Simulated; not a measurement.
Species: Fm II. Configuration: [Rn] 5f12 7s1 (the NIST ground configuration).

Method: Dirac Kohn-Sham, PBE, spin-unpolarised, spherical densities, point nucleus; open shells fill j = l - 1/2 first; computed with a radial shooting solver on a logarithmic mesh with Libxc functionals.

Energy parts (hartree):
total: -34923.0041
kinetic: 45298.3103
electron-nucleus: -92499.5031
Hartree: 12839.6756
exchange-correlation: -561.4869

Orbitals (lengths in bohr, moments of r in powers of bohr; <r^-3> diverges for s and p1/2; r(max) is where P^2 peaks):
1s1/2: occ. 2; eigenvalue (hartree) -5239.489; <r> 0.01196; r(max) 0.006885; <r^4> 1.230e-07; small-component weight 1.56e-01
2s1/2: occ. 2; eigenvalue (hartree) -1011.037; <r> 0.04936; r(max) 0.04243; <r^4> 0.00001595; small-component weight 3.74e-02
2p1/2: occ. 2; eigenvalue (hartree) -976.7897; <r> 0.03949; r(max) 0.02950; <r^4> 8.893e-06; small-component weight 3.75e-02
2p3/2: occ. 4; eigenvalue (hartree) -761.5704; <r^-3> 48050; <r> 0.05089; r(max) 0.03955; <r^4> 0.00001968; small-component weight 3.05e-02
3s1/2: occ. 2; eigenvalue (hartree) -261.8873; <r> 0.1292; r(max) 0.1205; <r^4> 0.0005674; small-component weight 1.30e-02
3p1/2: occ. 2; eigenvalue (hartree) -246.4491; <r> 0.1208; r(max) 0.1110; <r^4> 0.0004744; small-component weight 1.29e-02
3p3/2: occ. 4; eigenvalue (hartree) -195.7713; <r^-3> 12370; <r> 0.1412; r(max) 0.1307; <r^4> 0.0008439; small-component weight 1.08e-02
3d3/2: occ. 4; eigenvalue (hartree) -172.4197; <r^-3> 2220; <r> 0.1211; r(max) 0.09984; <r^4> 0.0005222; small-component weight 1.07e-02
3d5/2: occ. 6; eigenvalue (hartree) -162.7039; <r^-3> 1619; <r> 0.1270; r(max) 0.1049; <r^4> 0.0006115; small-component weight 1.03e-02
4s1/2: occ. 2; eigenvalue (hartree) -69.96311; <r> 0.2788; r(max) 0.2672; <r^4> 0.01106; small-component weight 4.86e-03
4p1/2: occ. 2; eigenvalue (hartree) -62.86516; <r> 0.2759; r(max) 0.2626; <r^4> 0.01105; small-component weight 4.75e-03
4p3/2: occ. 4; eigenvalue (hartree) -49.10781; <r^-3> 3419; <r> 0.3148; r(max) 0.2999; <r^4> 0.01838; small-component weight 3.95e-03
4d3/2: occ. 4; eigenvalue (hartree) -38.16786; <r^-3> 586.4; <r> 0.3084; r(max) 0.2864; <r^4> 0.01837; small-component weight 3.74e-03
4d5/2: occ. 6; eigenvalue (hartree) -35.73096; <r^-3> 414.8; <r> 0.3195; r(max) 0.2967; <r^4> 0.02099; small-component weight 3.55e-03
4f5/2: occ. 6; eigenvalue (hartree) -21.31500; <r^-3> 107.6; <r> 0.3022; r(max) 0.2476; <r^4> 0.01954; small-component weight 3.21e-03
4f7/2: occ. 8; eigenvalue (hartree) -20.63823; <r^-3> 99.47; <r> 0.3075; r(max) 0.2520; <r^4> 0.02082; small-component weight 3.13e-03
5s1/2: occ. 2; eigenvalue (hartree) -16.21990; <r> 0.5668; r(max) 0.5436; <r^4> 0.1805; small-component weight 1.69e-03
5p1/2: occ. 2; eigenvalue (hartree) -13.30541; <r> 0.5843; r(max) 0.5551; <r^4> 0.2090; small-component weight 1.58e-03
5p3/2: occ. 4; eigenvalue (hartree) -9.74592; <r^-3> 878.4; <r> 0.6660; r(max) 0.6293; <r^4> 0.3533; small-component weight 1.28e-03
5d3/2: occ. 4; eigenvalue (hartree) -5.54846; <r^-3> 129.1; <r> 0.7283; r(max) 0.6660; <r^4> 0.5460; small-component weight 1.06e-03
5d5/2: occ. 6; eigenvalue (hartree) -5.02366; <r^-3> 89.46; <r> 0.7563; r(max) 0.6892; <r^4> 0.6372; small-component weight 9.90e-04
5f5/2: occ. 6; eigenvalue (hartree) -0.46385; <r^-3> 12.11; <r> 1.100; r(max) 0.8181; <r^4> 5.381; small-component weight 5.20e-04
5f7/2: occ. 6; eigenvalue (hartree) -0.39204; <r^-3> 10.71; <r> 1.147; r(max) 0.8359; <r^4> 6.887; small-component weight 4.89e-04
6s1/2: occ. 2; eigenvalue (hartree) -2.44304; <r> 1.254; r(max) 1.142; <r^4> 4.501; small-component weight 4.04e-04
6p1/2: occ. 2; eigenvalue (hartree) -1.58451; <r> 1.402; r(max) 1.239; <r^4> 7.443; small-component weight 3.20e-04
6p3/2: occ. 4; eigenvalue (hartree) -1.04663; <r^-3> 120.9; <r> 1.690; r(max) 1.462; <r^4> 16.20; small-component weight 2.17e-04
7s1/2: occ. 1; eigenvalue (hartree) -0.35205; <r> 3.496; r(max) 3.022; <r^4> 286.6; small-component weight 4.71e-05

The highest occupied level is 7s1/2 at -9.580 eV. For comparison, the ionisation energy in NIST's Atomic Spectra Database is 12.4 eV (semi-empirical). In exact Kohn-Sham theory the highest level is minus the ionisation energy, but local and semilocal functionals leave it too shallow, through self-interaction and a potential that decays too fast; potentials with the right tail come closer. Summed over all electrons, <r^2> = 67.23 bohr^2, which gives a Langevin (diamagnetic) susceptibility term of -53.2 x 10^-6 cm^3/mol.

Beside tabulated values, note that spin-unpolarised runs miss the spin-polarisation part of the exchange energy of open shells.

Run time: the run behind this took 0.29 s on one thread (processor not recorded).
